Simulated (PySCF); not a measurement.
Isomers of [C8H18N]+ (charge +1), one GFN2-xTB conformer each. Single-point energies are computed at PBE0/pcSseg-1 (PySCF, gas phase, no added dispersion term), electronic only.

```json
{"SMILES": "CC[N+]1(C)CCCCC1", "GFN2-xTB relative energy (kJ/mol)": "0.0"}
{"SMILES": "CCC(C)(C)[NH2+]C1CC1", "GFN2-xTB relative energy (kJ/mol)": "128.4"}
```

Conformers: `[CH3:1][CH2:2][N+:3]1([CH3:4])[CH2:5][CH2:6][CH2:7][CH2:8][CH2:9]1` (charge +1) with C1–C2–N3–C4 60°, C2–N3–C5–C6 -171°, N3–C5–C6–C7 57°, C5–C6–C7–C8 -56°, C6–C7–C8–C9 56°; `[CH3:1][CH2:2][C:3]([CH3:4])([CH3:5])[NH2+:6][CH:7]1[CH2:8][CH2:9]1` (charge +1) with C1–C2–C3–C4 66°, C2–C3–N6–C7 -66°, C3–N6–C7–C8 -163°.

Task: What does PBE0/pcSseg-1 give for the same structures?

Result: 
```csv
SMILES,PBE0/pcSseg-1 E (Eh),PBE0/pcSseg-1 (kJ/mol),GFN2-xTB (kJ/mol),point group
CC[N+]1(C)CCCCC1,-369.71838,0.0,0.0,C1
CCC(C)(C)[NH2+]C1CC1,-369.68776,80.4,128.4,C1
```

Both levels put the same isomer lowest. As drawn, the higher has a three-membered ring and an N–H bond, which the lower lacks.

Task: Which frontier levels and rotational constants go with these structures?

Result: 
| SMILES | HOMO (eV, PBE0/pcSseg-1) | LUMO (eV) | A, B, C (MHz) |
| --- | --- | --- | --- |
| CC[N+]1(C)CCCCC1 | -13.39 | -3.01 | 2898, 1172, 1056 |
| CCC(C)(C)[NH2+]C1CC1 | -13.24 | -3.67 | 2298, 1089, 931.7 |

Cost: of two timed runs behind this (PBE0/pcSseg-1 NMR shielding; inputs of 27 atoms), the shorter took 49 s of wall time and the longer 55 s, on one thread (processor not recorded).
